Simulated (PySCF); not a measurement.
Level of theory: TPSSh-D3(BJ)/def2-TZVP // B3LYP-D3(BJ)/def2-TZVP (PySCF). All species are isolated molecules in the gas phase. One relaxed conformer stands for a flexible species; it need not be the lowest. Delta-SCF ions had no search for a lower state. Excitations are Tamm–Dancoff values on a coarser integration grid. The basis has no diffuse functions, so Rydberg states are missing or too high.

Reference species (SMILES): `BC(O)=O` (neutral, multiplicity 1).

| Quantity | Result |
|---|---|
| HOMO | -7.42 eV |
| T1 excitation (TDA) | 3.84 eV |
| vertical ionisation energy (Delta-SCF) | 10.53 eV |

Changed species: `O(B)C=O` (B–O–C–O torsion 29°).

Task: What does the change do to the HOMO, T1 excitation (TDA) and vertical ionisation energy (Delta-SCF)?

Result: the HOMO falls by 0.48 eV, to -7.90 eV; the T1 excitation (TDA) rises by 0.86 eV, to 4.70 eV; the vertical ionisation energy (Delta-SCF) increases by 0.48 eV, to 11.01 eV.
